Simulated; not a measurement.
The numbers below are computed, except where a source is named.
Spin polarisation of the 6d4 shell in Hs3+. Start: [Rn] 5f14 6d(up 2, down 2) 7s(up 0.5, down 0.5); electrons of 6d are moved from spin down to spin up, other shells keep equal spins. Code: a radial shooting solver on a logarithmic mesh with Libxc functionals. Model: non-relativistic Kohn-Sham, LDA (Slater exchange, Perdew-Wang correlation), spin-polarised, spherical densities, point nucleus.

moment (Bohr magnetons),E - E(0) (eV),e(6d up) (eV),e(6d down) (eV),7s down minus up (eV),6p down minus up (eV)
0,0.000,-37.141,-37.141,0.000,0.000
1,-0.144,-37.418,-36.841,0.297,0.529
2,-0.578,-37.674,-36.514,0.598,1.062
3,-1.305,-37.910,-36.158,0.907,1.600
4,-2.332,-38.126,-35.768,1.226,2.147

At moment 4 the spin-polarisation energy is -2.332 eV and the 6d exchange splitting 2.358 eV, that is 0.589 eV per Bohr magneton; E = -I m^2/4 would give I = 0.583 eV.

Run times: 5 timed runs behind this needed 0.3 to 0.32 s of wall time each (median 0.31 s), on one thread (processor not recorded).
